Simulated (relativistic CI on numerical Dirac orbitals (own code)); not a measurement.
Method of calculation: Dirac-Coulomb-Breit CI, orbitals from a KLI potential per configuration, model QED, unscaled Slater integrals (own radial code, finite nucleus).

The strongest absorption lines from the ground level of an ion, among the configurations computed and to levels below about 124 eV (vacuum wavelength in nm, gf): 10.059 (1.5), 10.078 (5.5), 10.105 (2.7), 10.155 (0.71), 10.182 (0.46), 10.260 (0.8), 10.915 (0.48), 11.317 (0.57).

(1) Which ion is it?
A. Th19+
B. Ra17+
C. Rn15+
D. Ra19+

Answers

(1) B. Ra17+ has 71 electrons and the ground level 5s2.5p6.5d3 4F_3/2; the strongest line goes to 5s2.5p6.5d2.5f 4F°_3/2. The pattern of lines fixes the number of electrons, and along that sequence the line energies rise steadily with the charge (about as its square where n changes within one kind of shell, about linearly where n is kept but much faster in heavy ions where fine structure, which grows about as Z⁴, sets the gap, and irregularly where shells cross), which fixes Z. Configurations outside the model, such as inner-shell arrays, can give stronger lines. At this charge energies of transitions that change n are usually good to better than 1 %, and those within a shell (Δn = 0) to a few per cent. Terms inside the open d or f shell come out 10 to 20 % too wide with unscaled integrals.

LS names give the leading component of a level, which can be under half, so a name can repeat, a term be missing and a line seem to break the LS rules.

The calculation behind this needed 4.9 s (wall time) on one thread of Arm Neoverse N1. The host was shared, so the time is rough.
